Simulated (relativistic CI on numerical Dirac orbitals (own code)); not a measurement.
One change at a time: Mc69+

Base calculation: Dirac-Coulomb-Breit CI, orbitals from a KLI potential per configuration, QED by a radiative potential, unscaled Slater integrals.

Configurations in the expansion (outside the closed core [Ar] 3d10): 4s²4p⁶4d¹⁰, 4s²4p⁶4d⁹4f, 4s²4p⁵4d¹⁰4f, 4s4p⁶4d¹⁰4f, 4s²4p⁶4d⁹5s, 4s²4p⁶4d⁹5p, 4s²4p⁶4d⁹5d, 4s²4p⁵4d¹⁰5s, 4s²4p⁶4d⁹5f, 4s²4p⁶4d⁹5g, 4s²4p⁵4d¹⁰5p, 4s²4p⁶4d⁹6s, 4s²4p⁵4d¹⁰5d, 4s²4p⁶4d⁹6p, 4s4p⁶4d¹⁰5s, 4s²4p⁵4d¹⁰5f, 4s²4p⁶4d⁹6d, 4p⁶4d¹⁰4f², 4p⁶4d⁹4f³, 4p⁵4d¹⁰4f³, 4p⁶4d⁹4f²5s, 4p⁶4d⁹4f²5p, 4p⁶4d⁹4f²5d. Double excitations out of closed p, d and f shells are left out; levels of such configurations are missing from the list, as are those of other unlisted configurations, and high levels can miss mixing partners. These lack a partner that the ground configuration has and come out too high: 4s²4p⁵4d¹⁰5s, 4s²4p⁶4d⁹5f, 4s²4p⁶4d⁹5g, 4s²4p⁵4d¹⁰5p, 4s²4p⁶4d⁹6s.

Variants: (1) one mean potential for all configurations. Shifts of the energy above 4s²4p⁶4d¹⁰ ¹S0, in eV, for the lowest level and the first level of each name with at least 55 % of one term (blank where a level changes its place among those of its configuration and J or its character, or is not in the variant):

```csv
Level,Base,Δ(1)
4s²4p⁶4d¹⁰ ¹S0,0.00,0.00
4s²4p⁶4d⁹4f ³P°0,391.49,-0.53
4s²4p⁶4d⁹4f ³P°1,398.97,-0.53
4s²4p⁶4d⁹4f ³H°6,454.90,-0.54
4s²4p⁶4d⁹4f ³F°4,464.83,-0.53
4s²4p⁶4d⁹4f ³G°5,468.01,-0.53
4s²4p⁶4d⁹4f ³H°4,573.14,-0.54
4s²4p⁶4d⁹4f ³G°3,587.30,-0.54
4s²4p⁶4d⁹4f ¹P°1,627.87,-0.55
4s²4p⁵4d¹⁰4f ³D1,947.47,-0.99
4s²4p⁵4d¹⁰4f ³G5,1006.49,-1.00
4s²4p⁵4d¹⁰4f ³F4,1018.91,-1.00
4s²4p⁵4d¹⁰4f ¹D2,1020.03,-1.00
4s²4p⁶4d⁹5s ³D3,1295.24,-1.21
```

At this charge energies of transitions that change n are usually good to better than 1 %, and those within a shell (Δn = 0) to a few per cent.

Ionisation energy from the two ground configurations alone: base 5249.63 eV.

LS names give the leading component of a level, which can be under half, so a name can repeat, a term be missing and a line seem to break the LS rules.

Cost: of two timed runs behind this, the shorter took 4.5 s of wall time and the longer 5.1 s, on one thread of Intel Xeon Platinum 8488C (Sapphire Rapids). The hosts were shared with other jobs.
